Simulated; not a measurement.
The thorium ion Th60+, configuration [Ar] 3d10 4s2.

Calculated with a radial shooting solver on a logarithmic mesh with Libxc functionals: scalar-relativistic Kohn-Sham, PBEsol, spin-polarised, spherical densities, finite nucleus; Fermi nuclear charge, rms radius 5.7848 fm.

Energy parts (eV):
total: -636705.61
kinetic: 753424.78
electron-nucleus: -1483667.27
Hartree: 101860.40
exchange-correlation: -8323.52

Orbitals (lengths in bohr, moments of r in powers of bohr):
1s: occ. 2; eigenvalue (eV) -113527.0; <r> 0.01411
2s: occ. 2; eigenvalue (eV) -23961.37; <r> 0.05913
2p: occ. 6; eigenvalue (eV) -20658.94; <r> 0.05472
3s: occ. 2; eigenvalue (eV) -8501.688; <r> 0.1500
3p: occ. 6; eigenvalue (eV) -7568.118; <r> 0.1526
3d: occ. 10; eigenvalue (eV) -6767.804; <r> 0.1378
4s: occ. 2; eigenvalue (eV) -4216.783; <r> 0.2948

The highest occupied level is 4s at -4216.8 eV. For comparison, the ionisation energy in NIST's Atomic Spectra Database is 4230 eV (theoretical). In exact Kohn-Sham theory the highest level is minus the ionisation energy, but local and semilocal functionals leave it too shallow, through self-interaction and a potential that decays too fast; potentials with the right tail come closer. Summed over all electrons, <r^2> = 0.6605 bohr^2, which gives a Langevin (diamagnetic) susceptibility term of -0.523 x 10^-6 cm^3/mol. The electron density at the nucleus is 5.733e+06 e/bohr^3 (large components only). The density falls to 0.001 e/bohr^3 at r = 0.72 bohr.

Beside tabulated values, note that scalar-relativistic runs lack spin-orbit coupling.

Time and hardware: the calculation behind this took 0.14 s of wall time on one thread (processor not recorded).
